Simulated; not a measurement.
The francium ion Fr7+, 80 electrons, occupied as [Hg].

Calculated with a radial shooting solver on a logarithmic mesh with Libxc functionals: scalar-relativistic Kohn-Sham, PBE, spin-unpolarised, spherical densities, point nucleus.

Energy parts (hartree):
total: -24247.8717
kinetic: 27943.1256
electron-nucleus: -60688.6033
Hartree: 8922.8312
exchange-correlation: -425.2252

Orbitals (lengths in bohr, moments of r in powers of bohr; <r^-3> diverges for s and p1/2):
| orbital | occ. | eigenvalue (hartree) | <r^2> | <r^4> | <r^-3> |
|---|---|---|---|---|---|
| 1s | 2 | -3730.248 | 0.0003051 | 2.616e-07 | - |
| 2s | 2 | -684.9143 | 0.004594 | 0.00003680 | - |
| 2p | 6 | -579.1548 | 0.004005 | 0.00003194 | 37620 |
| 3s | 2 | -171.2625 | 0.02945 | 0.001307 | - |
| 3p | 6 | -141.4702 | 0.03102 | 0.001506 | 8929 |
| 3d | 10 | -113.4632 | 0.02575 | 0.001158 | 1039 |
| 4s | 2 | -43.75600 | 0.1382 | 0.02738 | - |
| 4p | 6 | -34.00789 | 0.1597 | 0.03733 | 2273 |
| 4d | 10 | -23.47039 | 0.1763 | 0.04826 | 237.9 |
| 4f | 14 | -12.03259 | 0.1859 | 0.06382 | 51.16 |
| 5s | 2 | -11.17388 | 0.6257 | 0.5524 | - |
| 5p | 6 | -8.28637 | 0.7988 | 0.9173 | 489.4 |
| 5d | 10 | -5.09286 | 1.162 | 2.042 | 39.77 |
| 6s | 2 | -3.76891 | 2.837 | 11.11 | - |
| 6p | 0 | -2.98929 | 3.817 | 20.11 | 102.3 |
| 7s | 0 | -1.89424 | 9.416 | 118.2 | - |

The highest occupied level is 6s at -102.56 eV. For comparison, the ionisation energy in NIST's Atomic Spectra Database is 106 eV (theoretical). In exact Kohn-Sham theory the highest level is minus the ionisation energy, but local and semilocal functionals leave it too shallow, through self-interaction and a potential that decays too fast; potentials with the right tail come closer. Summed over all electrons, <r^2> = 29.47 bohr^2, which gives a Langevin (diamagnetic) susceptibility term of -23.3 x 10^-6 cm^3/mol.

Beside tabulated values, note that scalar-relativistic runs lack spin-orbit coupling.

Cost: the calculation behind this took 0.19 s of wall time on one thread (processor not recorded).
